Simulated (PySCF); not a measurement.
# Correlation energy of Bi⁷⁹⁺ (bismuth, charge +79)

[He] 2s2, closed-shell 1S. Computed with PySCF 2.14 in an even-tempered Gaussian basis (15 s from 65 bohr⁻², ratio 2.5; 7 p from 98 bohr⁻², ratio 2.7; 5 d from 290 bohr⁻², ratio 2.7; 4 f from 440 bohr⁻², ratio 2.7), with the non-relativistic Hamiltonian (point nucleus). Frozen: nothing; 4 electrons correlated; the 7 highest virtual orbitals of each spin left out.

```tsv
level	correlation energy (mhartree)
CCSD	-1035.3
(T)	-1.07
CCSD(T)	-1036.4
```

Diagnostics: T1 = 0.00029, D1 = 0.0006, largest double amplitude 0.134.

Question: Is a single reference adequate?

Answer: Mostly. T1 lies below 0.03, but a double amplitude of this size points to a near-degeneracy that CCSD handles and MP2 describes poorly.

At this charge a non-relativistic calculation is a model, useful for the Z dependence of the correlation energy.

Cost: the PySCF run behind this took 6.5 s of wall time on one thread of Arm Neoverse N1. The host was shared, so the time is rough. Work shared with other runs, such as the integrals, isn't counted.
